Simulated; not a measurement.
Results of a calculation; reference values are marked as such.
Q: Ionisation of the mendelevium ion Md3+, [Rn] 5f12, to [Rn] 5f11 as the strength of local exchange is varied. Level of theory: Dirac Kohn-Sham, Slater X-alpha exchange (alpha = 2/3 is LDA exchange), no correlation, spin-unpolarised, spherical densities, finite nucleus; open shells fill j = l - 1/2 first; Fermi nuclear charge, rms radius 5.89 fm (estimated from 0.836 A^(1/3) + 0.57 fm) (a radial shooting solver on a logarithmic mesh with Libxc functionals).

alpha  E(Md3+) (hartree)  exchange (hartree)  IE (eV)  -e of the level emptied (eV)  <r> of it (bohr)
0.55         -35686.5123           -446.4402   37.835                29.847 (5f7/2)             1.079
0.665        -35779.9873           -541.2716   41.062                32.839 (5f7/2)             1.057
0.667        -35781.6152           -542.9254   41.119                32.892 (5f7/2)             1.057
0.681        -35793.0129           -554.5061   41.522                33.267 (5f7/2)             1.054
0.801        -35890.8628           -654.0794   45.059                36.571 (5f7/2)             1.033
0.936        -36001.2772           -766.7628   49.216                40.478 (5f7/2)             1.011
?            -35815.8195           -577.6901   42.334                34.023 (5f7/2)             1.049

Which alpha was used in the last row?

A: alpha = 0.709. NIST Atomic Spectra Database: 40.0 +/- 0.4 eV (semi-empirical). The Delta-SCF value meets it near alpha = 0.63. Spin polarisation and multiplet splitting are left out, so open shells lie too high by an amount that depends on their filling.

Beside tabulated values, note that spin-unpolarised runs miss the spin-polarisation part of the exchange energy of open shells.

Cost: 14 timed runs behind this took 0.2 to 0.23 s of wall time each (median 0.21 s), on one thread (processor not recorded).
